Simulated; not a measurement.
Q: Numerical settings for neutral americium, [Rn] 5f7 7s2. All-electron calculation, Dirac Kohn-Sham, PBE, spin-unpolarised, spherical densities, finite nucleus; open shells fill j = l - 1/2 first; Fermi nuclear charge, rms radius 5.9048 fm. Program: a radial shooting solver on a logarithmic mesh with Libxc functionals. The defaults (mesh step 0.008 in ln r, mesh end at 40 bohr or more with all orbitals vanishing there, Anderson mixing 0.5 over 9 steps, residual threshold near 1e-9 with the energy settled to 1e-9 hartree or 1e-11 of itself, here a cap of 59 iterations) give E = -30496.169 hartree and 5f7/2 at -1.639 eV in 16 iterations. Run on one thread of a shared host, so times are rough (Arm Neoverse N1): 0.28 s of CPU time, 0.28 s wall, 16 iterations on 2440 mesh points. One setting is changed at a time: mesh step in ln r 0.2; mesh step in ln r 0.05; mesh step in ln r 0.005; residual threshold 1e-05; residual threshold 1e-16; mixing 0.01; linear mixing, mixing 0.05; linear mixing, mixing 0.2; mixing history 2; iteration cap 5. Which runs fail to converge, and which converge to a wrong energy?

A: Not converged within the cap: mesh step in ln r 0.2; residual threshold 1e-16; mixing 0.01; linear mixing, mixing 0.05; linear mixing, mixing 0.2; iteration cap 5. No run marked as converged misses the energy by more than 1 mhartree.
